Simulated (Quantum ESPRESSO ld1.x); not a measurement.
Input file for ld1.x (Quantum ESPRESSO 7.5):

```
 &input
    atom='Fm',
    iswitch=1,
    rel=2,
    dft='PBESOL',
    config='[He]',
    rel_dist='average',
    verbosity='high',
    lsmall=.true.,
    prefix='ld1',
    max_out_wfc=37,
    file_charge='ld1.rho',
 /
```

Command: `OMP_NUM_THREADS=1 ld1.x < ld1.in > ld1.out`

Standard output:

```
     Program LD1 v.7.5 starts

     --------------------------- All-electron run ----------------------------

     dirac relativistic calculation

     atomic number is100.00
     dft =PBESOL   lsd =0 sic =0 latt =0  beta=0.20 tr2=1.0E-14
     Exchange-correlation= PBESOL
                           (   1   4  10   8   0   0   0)
     mesh =2153 r(mesh) = 100.56757 a.u. xmin = -8.00 dx = 0.00800
     1 Ry =  13.60569312 eV, c = 137.03599908

     n l j   nl                  e(Ry)          e(Ha)          e(eV)
     Spin orbit split results
     1 0 0.5 1S 1( 2.00)  -11653.663946049   -5826.831973024-158556.1754084
     Averaged results
     1 0     1S 1( 2.00)  -11653.663946049   -5826.831973024-158556.1754084

     final scf error:  1.0E-15 reached in  15 iterations

     Etot =  -23588.081986 Ry,  -11794.040993 Ha, -320932.204855 eV

     Ekin =   34466.265980 Ry,   17233.132990 Ha,  468937.438019 eV
     Encl =  -58222.573176 Ry,  -29111.286588 Ha, -792158.463459 eV
     Eh   =     325.196863 Ry,     162.598432 Ha,    4424.528727 eV
     Exc  =    -156.971653 Ry,     -78.485827 Ha,   -2135.708142 eV

     normalization and overlap integrals

     s(1S/1S) =  1.000000  <r> =   0.0119  <r2> =    0.0002  r(max) =   0.0069
     LC norm =  0.84298854 + SC norm =  0.15701146 =  1.00000000

     LC charge =  1.68597708 + SC charge =  0.31402292 =  2.00000000

     ------------------------ End of All-electron run ------------------------
```

Run on one thread of a shared host, so times are rough (Intel(R) Xeon(R) Processor @ 2.60GHz): 0.5 s of CPU time, 0.54 s wall, 15 iterations on 2153 mesh points.
